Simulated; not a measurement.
Reaction (formal exchange of groups at a Ge–N bond): `C=[N][GeH]1[CH2][O]1` + `BC#CC` → `[BH2][GeH]1[CH2][O]1` + `C=NC#CC`

Gas-phase electronic energies from the program, PBE0-D4/def2-TZVP geometries. CCSD(T)/CBS adds triple-zeta CCSD(T) − MP2 to the extrapolated MP2 energy (def2 sets, frozen cores). Functionals use def2-TZVPP. For Ge outer-core shells are correlated without core-valence functions, which leaves a few kJ/mol of doubt a bond. Scalar relativity is left out up to krypton. Each species was taken in one conformer, which may not be the lowest.

Q: Is it downhill or uphill in electronic energy at CCSD(T)/CBS, and by how much? (An estimate is asked.)

A: Computed: Uphill: ΔE = +24.5 kcal/mol.

Q: What do these levels give: r2SCAN-D4, PBE0, CCSD(T)/def2-TZVPP, MP2/def2-QZVPP, HF/CBS(def2), CCSD/CBS(def2)? (An estimate is asked.)

A: Computed: r2SCAN-D4 20.8, PBE0 20.0, CCSD(T)/def2-TZVPP 24.9, MP2/def2-QZVPP 25.7, HF/CBS(def2) 30.6, CCSD/CBS(def2) 25.5 kcal/mol.

Largest T1 diagnostic among the species: 0.018.

From PBE to PBE0 (25 % exact exchange), in def2-TZVPP and without D4, ΔE moves by +2.9 kcal/mol. In def2-TZVPP, CCSD(T) changes the Hartree–Fock value by −5.3 kcal/mol (the triples alone add −1.0 kcal/mol) and MP2 changes it by −4.4 kcal/mol.

Wall times of runs on species here (9 to 10 atoms): PBE0-D4/def2-TZVPP single point (4 runs), 0.9 to 7.5 s each on 2 to 4 threads; PBE0-D4/def2-TZVP vibrational analysis (3 runs), 38 s to 6.1 min each on 2 threads. They ran on various AMD EPYC, Arm Neoverse and Intel Xeon processors. The hosts were shared, so the times are rough. The program was a development build.
